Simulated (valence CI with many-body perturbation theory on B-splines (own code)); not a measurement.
**No³⁷⁺: what the settings do**

Calculated by relativistic CI+MBPT: five valence electrons over a frozen Dirac-Fock core [Kr] 4d10 4f14, radial functions for each j: 6 s, 6 p, 5 d, 3 f, 1 g, with the one-electron correlation potential Σ1, the two-electron term Σ2, the three-electron term Σ3, Breit, model QED; selected CI, second order for the rest, scaled by the run's own slope (own B-spline code, finite nucleus).

No measured spectrum was set against this ion. As an estimate, large intervals hold to a few tenths of a per cent, small ones and those within an open d or f shell to about a per cent. The list stops below the first excitations out of the core.

The reference run has the lowest level (5s^2 5p1/2^2 5p3/2) J=3/2 and an ionisation energy of 1339.08 eV. Its largest variational space holds 10000 state functions.

Levels are named by their leading jj configuration (3d3/2^4 stands for four electrons in 3d with j = 3/2), which in mixed levels can hold well under half, so a name can repeat and another be missing.

Changed runs:
A. Breit term on → off; lowest core n in screening and Σ2 2 → 1
B. size limit of the variational space 10000 → 1500
C. three-electron term on → off
D. correlating orbitals by l 3 3 3 2 1 → 0 0 0 0 0 (bad on purpose)

Excitation energies of the reference run in cm⁻¹, and shifts in cm⁻¹:

```json
{"Level": "(5s^2 5p1/2 5p3/2^2) J=3/2", "Reference": "1095240", "A": "+12109", "B": "+0.3", "C": "-390", "D": "-614"}
{"Level": "(5s^2 5p1/2^2 5d3/2) J=3/2", "Reference": "1100310", "A": "+1751", "B": "-0.4", "C": "-101", "D": "+443"}
{"Level": "(5s^2 5p1/2 5p3/2^2) J=5/2", "Reference": "1126750", "A": "+12221", "B": "-1.6", "C": "-214", "D": "-137"}
{"Level": "(5s^2 5p1/2 5p3/2^2) J=1/2", "Reference": "1168380", "A": "+12023", "B": "-0.2", "C": "-61", "D": "+209"}
{"Level": "(5s^2 5p1/2^2 5d5/2) J=5/2", "Reference": "1340710", "A": "+4758", "B": "-6.8", "C": "-209", "D": "+584"}
{"Level": "(5s 5p1/2^2 5p3/2^2) J=5/2", "Reference": "1815120", "A": "+4816", "B": "+0.2", "C": "-487", "D": "-445"}
{"Level": "(5s 5p1/2^2 5p3/2^2) J=1/2", "Reference": "1904570", "A": "+4758", "B": "-1.7", "C": "-188", "D": "+232"}
{"Level": "(5s 5p1/2^2 5p3/2^2) J=3/2", "Reference": "1912170", "A": "+5042", "B": "-10", "C": "-208", "D": "+71"}
{"Level": "Ionisation energy (eV)", "Reference": "1339.08", "A": "+1.11", "B": "+0.00083", "C": "+0.22", "D": "-0.18"}
```

Cost: 5 timed runs behind this took 57 to 79 s of wall time each (median 73 s), on one thread of Arm Neoverse V2. The hosts were shared with other jobs, which can slow a run.
